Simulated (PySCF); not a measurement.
# Steps of a relaxation of [Ra(NH3)3]2+

[Ra(NH3)3]2+ (singlet). PySCF 2.14.0, RKS r2SCAN, Ra CRENBL with ECP78, N def2-SVP, H def2-SVP; non-relativistic Hamiltonian with scalar-relativistic core potentials where named; density fitting; no spin-orbit coupling. Origin of the start: template. Columns: position (Å) and force (eV/Å). Energies are counted from the last step; some of the 6 steps are shown. Forces carry noise of the integration grid, about 0.01 to 0.03 eV/Å.

Run from Python with OMP_NUM_THREADS=2. Where DIIS fails, smearing, a level shift and second-order steps follow.
It took 70 s on 2 threads of Arm Neoverse N1 (shared host), from the converged density of the start.

```xyz
13
step 0  E = 0.061 eV
Ra    0.0000    0.0000    0.0000     0.00    0.00    0.00
N     2.8900    0.0000    0.0000    -0.72    0.01    0.00
H     3.2880   -0.4696    0.8133     0.30   -0.07    0.11
H     3.2880   -0.4696   -0.8133     0.30   -0.07   -0.11
H     3.2880    0.9392    0.0000     0.30    0.13    0.00
N    -1.4450    2.5028    0.0000     0.35   -0.62    0.00
H    -1.2373    3.0822    0.8133    -0.09    0.30    0.11
H    -1.2373    3.0822   -0.8133    -0.09    0.30   -0.11
H    -2.4573    2.3779    0.0000    -0.26    0.19    0.00
N    -1.4450   -2.5028    0.0000     0.37    0.61    0.00
H    -2.0506   -2.6127    0.8133    -0.21   -0.23    0.11
H    -2.0506   -2.6127   -0.8133    -0.21   -0.23   -0.11
H    -0.8306   -3.3170    0.0000    -0.04   -0.32    0.00
```

```xyz
13
step 2  E = 0.005 eV
Ra    0.0000    0.0000    0.0000     0.00    0.00    0.00
N     2.8916    0.0001    0.0000     0.16    0.00    0.00
H     3.3353   -0.4642    0.8034    -0.01    0.01   -0.01
H     3.3353   -0.4642   -0.8034    -0.01    0.01    0.01
H     3.3345    0.9282    0.0000    -0.01   -0.02    0.00
N    -1.4458    2.5042    0.0000    -0.08    0.15    0.00
H    -1.2656    3.1206    0.8034     0.00   -0.01   -0.01
H    -1.2656    3.1206   -0.8034     0.00   -0.01    0.01
H    -2.4711    2.4236    0.0000     0.02    0.00    0.00
N    -1.4458   -2.5042    0.0000    -0.09   -0.15    0.00
H    -2.0697   -2.6563    0.8034     0.01    0.00   -0.01
H    -2.0697   -2.6563   -0.8034     0.01    0.00    0.01
H    -0.8634   -3.3519    0.0000    -0.01    0.02    0.00
```

```xyz
13
step 3  E = 0.003 eV
Ra    0.0000    0.0000    0.0000     0.00    0.00    0.00
N     2.8987    0.0000    0.0000     0.13    0.00    0.00
H     3.3425   -0.4640    0.8032    -0.01    0.00    0.00
H     3.3425   -0.4640   -0.8032    -0.01    0.00    0.00
H     3.3416    0.9278    0.0000    -0.01    0.00    0.00
N    -1.4493    2.5103    0.0000    -0.07    0.13    0.00
H    -1.2694    3.1267    0.8032     0.00   -0.01    0.00
H    -1.2694    3.1267   -0.8032     0.00   -0.01    0.00
H    -2.4743    2.4300    0.0000     0.01    0.00    0.00
N    -1.4493   -2.5103    0.0000    -0.07   -0.12    0.00
H    -2.0731   -2.6627    0.8032     0.01    0.00    0.00
H    -2.0731   -2.6627   -0.8032     0.01    0.00    0.00
H    -0.8673   -3.3578    0.0000     0.00    0.01    0.00
```

Task: Where does the relaxation end?

Result: It converges at step 5 in C3h:
```xyz
13
step 5  E = 0
Ra    0.0000    0.0000    0.0000
N     2.9319   -0.0003    0.0000
H     3.3736   -0.4642    0.8036
H     3.3736   -0.4642   -0.8036
H     3.3722    0.9282    0.0000
N    -1.4657    2.5392    0.0000
H    -1.2848    3.1537    0.8036
H    -1.2848    3.1537   -0.8036
H    -2.4900    2.4563    0.0000
N    -1.4662   -2.5390    0.0000
H    -2.0888   -2.6895    0.8036
H    -2.0888   -2.6895   -0.8036
H    -0.8823   -3.3845    0.0000
```

Task: How did the contacts change?

Result: 
```csv
contact,start (Å),end (Å)
Ra1–N2 (NH3),2.890,2.932
Ra1–N6 (NH3),2.890,2.932
Ra1–N10 (NH3),2.890,2.932
```


No frequency check is given that shows the relaxed geometry to be a minimum.
